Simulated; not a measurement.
beryllium hydride (HBe), doublet, at a GFN2-xTB geometry (such geometries of metal compounds can be far from the true shape).

The program was given this input:
Input:
```yaml
crystal:
  periodic: [false, false, false]
  atoms:
    - {symbol: Be, position_ang: [-0.00000000, -0.00000000, -0.26247756]}
    - {symbol: H, position_ang: [0.00000000, 0.00000000, 1.04991026]}
basis:
  gaussian:
    orbitals: def2-SVP
hamiltonian:
  xc: {name: wB97X-V}
magnetization: {spin_polarized: true, initial_magnetization: 1}
```

What does this run give for the number of basis functions, total energy?


```json
{
  "number_of_basis_functions": "14",
  "total_energy": "-15.2316 Eh"
}
```
